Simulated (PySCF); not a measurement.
Spectrum to structure. Method used: TDDFT CAM-B3LYP/def2-SVPD, vertical, gas phase, core orbitals frozen in the response (PySCF). Geometries: GFN2-xTB, one conformer each.

| state | E (eV) | f | main configurations (H = HOMO, L = LUMO) |
| --- | --- | --- | --- |
| S1 | 4.62 | 0.285 | H→L (96%) |
| S2 | 4.75 | 0.0009 | H-1→L (84%), H-1→L+1 (10%) |
| S3 | 6.03 | 0.350 | H→L+1 (94%) |
| S4 | 6.14 | 0.0002 | H-3→L (92%) |
| S5 | 6.42 | 0.057 | H-4→L (73%), H-2→L (21%) |
| S6 | 6.44 | 0.0004 | H→L+2 (75%), H→L+4 (17%) |
| S7 | 6.47 | 0.123 | H-2→L (70%), H-4→L (16%) |
| S8 | 6.74 | 0.0014 | H→L+3 (68%), H→L+4 (13%) |

Orbital energies (eV): HOMO-3 -10.51, HOMO-2 -10.39, HOMO-1 -9.59, HOMO -8.03, LUMO -0.86, LUMO+1 0.86, LUMO+2 0.89.

Task: Which structure fits? All have the formula C6H7ClO2.
A. `O=C1CC(=O)[C@H](CCl)C1`
B. `C=C/C(=C\OC)C(=O)Cl`
C. `COC(=O)C#CCCCl`

Result: B. Its S1 lies at 4.62 eV; the nearest of the others has S1 at 5.07 eV. S1 is HOMO→LUMO (96%). Löwdin shares by element: HOMO carbon 71% or more (atoms not listed hold the other 29%); LUMO carbon 45% or more, oxygen 27% (atoms not listed hold the other 29%). At the same level the other candidates give, for their lowest levels:
- `O=C1CC(=O)[C@H](CCl)C1`: 4.10 eV (f 0.000); 4.38 eV (f 0.000); 6.21 eV (f 0.002); 6.59 eV (f 0.001); 7.01 eV (f 0.004); T1 3.63 eV; HOMO -9.02, LUMO -0.58 eV
- `COC(=O)C#CCCCl`: 5.07 eV (f 0.000); 5.92 eV (f 0.000); 6.06 eV (f 0.107); 6.79 eV (f 0.000); 7.33 eV (f 0.173); T1 4.64 eV; HOMO -9.57, LUMO -0.16 eV

Shape of the structure used: `[CH2:1]=[CH:2]/[C:3](=[CH:4]\[O:5][CH3:6])[C:7](=[O:8])[Cl:9]`: C1–C2–C3–C4 179°, C3–C4–O5–C6 180°, C2–C3–C7–O8 0°.
Triplets come from the Tamm–Dancoff approximation.

Cost: 3 timed runs behind this (TDDFT CAM-B3LYP/def2-SVPD; inputs of 16 atoms) took 2 to 2.9 min of wall time each, on one thread of Arm Neoverse N1 or Intel Xeon at 2.5 GHz (where recorded). Some hosts were shared with other jobs, which can slow a run.
